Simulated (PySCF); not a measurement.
An unknown is described by computed data only.

Formula: C7H19PSi2.

| Property | Result |
| --- | --- |
| 1H NMR | chemical shifts (computed TMS as zero) by class: 3.82 (1 H), 3.45 (3 H), 2.62 (1 H), 2.03 (1 H), 1.98 (1 H), 1.88 (1 H), 1.76 (1 H), 1.76 (1 H), 1.67 (1 H), 1.41 (2 H), 1.40 (1 H), 1.30 (1 H), 1.07 (3 H), 0.74 (1 H) ppm [GIAO KT3/pcSseg-1] |
| NMR, other nuclei | isotropic shieldings of nuclei other than C and H, by class: 398 (1 Si), 463 (1 Si), 586 (1 P) ppm [GIAO KT3/pcSseg-1] |
| 13C NMR | chemical shifts (computed TMS as zero) by class: 43.3 (1 C), 36.8 (1 C), 32.8 (1 C), 31.0 (1 C), 22.5 (1 C), 19.8 (1 C), 18.2 (1 C) ppm [GIAO KT3/pcSseg-1] |
| Rotational structure | rotational constants A, B, C: 1.309, 0.377, 0.322 GHz [PBE0-D3(BJ)/def2-SVP] |
| Dipole | 0.98 D [KT3/pcSseg-1] |

Gas-phase values; electronic properties from PySCF, density fitting. Levels stand in brackets. One conformer (not necessarily the lowest) at the PBE0-D3(BJ)/def2-SVP geometry, without solvent, vibrations or thermal averaging. NMR classes are plain means over equivalent atoms (diastereotopic ones count apart unless rotation or inversion swaps them), as if these changed places fast.

Question: What is the compound? Reason from the data.

Answer: Numbering: `[CH3:1][C@@H:2]([CH2:3][CH:4]1[CH2:5][CH2:6][CH2:7]1)[Si@@H:8]([SiH3:9])[PH2:10]`. 7 carbons fall into 7 classes; from least to most shielded: chain CH2 carbon [C3] (43.3 ppm), four-membered-ring carbon [C4] (36.8 ppm), four-membered-ring carbon [C5] (32.8 ppm), four-membered-ring carbon [C7] (31.0 ppm), four-membered-ring carbon [C6] (22.5 ppm), chain sp3 carbon bound to silicon [C2] (19.8 ppm), methyl carbon [C1] (18.2 ppm). Hydrogen classes from least to most shielded: 1 H on an SiH silicon, Si8 (3.82 ppm), 3 H on an SiH3 silicon, Si9 (3.45 ppm), 1 H on a four-membered-ring carbon, C4 (2.62 ppm), 1 H on a four-membered-ring carbon, C5 (2.03 ppm), 1 H on a four-membered-ring carbon, C7 (1.98 ppm), 1 H on a four-membered-ring carbon, C6 (1.88 ppm), 1 H on a four-membered-ring carbon, C6 (1.76 ppm), 1 H on a chain CH2 carbon, C3 (1.76 ppm), 1 H on a four-membered-ring carbon, C5 (1.67 ppm), 2 H on a three-coordinate phosphorus, P10 (1.41 ppm), 1 H on a four-membered-ring carbon, C7 (1.40 ppm), 1 H on a chain CH2 carbon, C3 (1.30 ppm); 2 more classes are left out. The other shieldings belong to: 398 ppm, SiH silicon [Si8]; 463 ppm, SiH3 silicon [Si9]; 586 ppm, three-coordinate phosphorus [P10]. The optimised geometry has point group C1 and is an asymmetric top. Structure: `C[C@@H](CC1CCC1)[Si@@H]([SiH3])P`. The assignments are read from this structure; whether some other isomer fits the data as well wasn't checked. The mirror image fits equally.

Conformer computed: `[CH3:1][C@@H:2]([CH2:3][CH:4]1[CH2:5][CH2:6][CH2:7]1)[Si@@H:8]([SiH3:9])[PH2:10]`: C1–C2–C3–C4 -65°, C2–C3–C4–C5 -170°, C1–C2–Si8–Si9 50°, H–P10–Si8–C2 -175°, H–P10–Si8–C2 -81°.

Wall time of the runs with 29 atoms in the input: KT3/pcSseg-1 NMR shielding, 1.9 min; PBE0-D3(BJ)/def2-SVP geometry optimisation, 9.9 min. They ran on one thread (processor not recorded). The times give a sense of scale, and aren't a controlled comparison.
